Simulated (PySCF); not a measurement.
Match the calculated data to a structure.

All candidates are C4H14N2Si.

| technique | computed result |
| --- | --- |
| NMR, other nuclei | isotropic shieldings of nuclei other than C and H, by class: 245 (2 N), 374 (1 Si) ppm [GIAO PBE0/pcSseg-1] |
| Rotational structure | rotational constants A, B, C: 3.875, 1.297, 1.158 GHz [GFN2-xTB] |
| 1H NMR | chemical shifts (computed TMS as zero) by class: 4.69 (2 H), 2.59 (12 H) ppm [GIAO PBE0/pcSseg-1] |
| 13C NMR | chemical shifts (computed TMS as zero) by class: 39.1 (4 C) ppm [GIAO PBE0/pcSseg-1] |
| Dipole | 0.52 D [PBE0/pcSseg-1] |

Gas-phase values; electronic properties from PySCF, density fitting. Levels stand in brackets. Isolated species at its GFN2-xTB geometry (one conformer only). NMR classes are plain means over equivalent atoms (diastereotopic ones count apart unless rotation or inversion swaps them), as if these changed places fast.

Question: Which candidate is it?
A. `CCC[Si@@H](N)NC`
B. `CCCN([SiH3])NC`
C. `CN(C)[SiH2]N(C)C`

Answer: C. It is `CN(C)[SiH2]N(C)C`. Numbering: `[CH3:1][N:2]([CH3:3])[SiH2:4][N:5]([CH3:6])[CH3:7]`. Its formula, C4H14N2Si, gives 0 degrees of unsaturation, so no ring and no π bond. 4 carbons fall into 1 class: N-methyl carbon [C1/C3/C6/C7] (39.1 ppm, 4 C). Hydrogen classes from least to most shielded: 2 H on an SiH2 silicon, Si4 (4.69 ppm), 12 H on 4 N-methyl carbons, C1/C3/C6/C7 (2.59 ppm, a mean of values up to 0.9 ppm apart in this geometry). The other shieldings belong to: 245 ppm, silicon-bound nitrogen [N2/N5]; 374 ppm, SiH2 silicon [Si4]. The optimised geometry has point group C2 and is an asymmetric top.

The others, at the same levels:
- `CCC[Si@@H](N)NC` fails: it has 4 carbon classes against 1; its computed 13C shifts are 31.2 (1 C), 21.9 (1 C), 21.4 (1 C), 18.7 (1 C) ppm, 1H shifts are 5.33 (1 H), 2.91 (3 H), 1.76 (1 H), 1.56 (1 H), 0.98 (3 H), 0.66 (1 H), 0.36 (1 H), 0.02 (2 H), -0.25 (1 H) ppm and rotational constant A is 4.462 GHz (against 3.875 GHz).
- `CCCN([SiH3])NC` fails: it has 4 carbon classes against 1; its computed 13C shifts are 64.3 (1 C), 44.5 (1 C), 30.5 (1 C), 13.5 (1 C) ppm, 1H shifts are 4.79 (3 H), 2.96 (1 H), 2.95 (2 H), 2.78 (3 H), 1.52 (2 H), 0.89 (3 H) ppm and rotational constant A is 2.712 GHz (against 3.875 GHz).

Each candidate is one conformer, not necessarily the lowest. Dipoles, sizes and rotational constants follow the conformer. The torsions of the flexible species, by atom-mapped SMILES:
- `[CH3:1][N:2]([CH3:3])[SiH2:4][N:5]([CH3:6])[CH3:7]`: C1–N2–Si4–N5 161°, N2–Si4–N5–C6 161°
- `[CH3:1][CH2:2][CH2:3][Si@@H:4]([NH2:5])[NH:6][CH3:7]`: C1–C2–C3–Si4 65°, C2–C3–Si4–N5 38°, C3–Si4–N6–C7 180°, H–N5–Si4–C3 78°, H–N5–Si4–C3 -58°
- `[CH3:1][CH2:2][CH2:3][N:4]([SiH3:5])[NH:6][CH3:7]`: C1–C2–C3–N4 -173°, C2–C3–N4–Si5 81°, C3–N4–N6–C7 107°

Timing: 3 timed runs behind this (PBE0/pcSseg-1 NMR shielding; inputs of 21 atoms) took 27 to 73 s of wall time each, on one thread of Arm Neoverse N1 or Intel Xeon 6975P-C (where recorded). Some hosts were shared with other jobs.
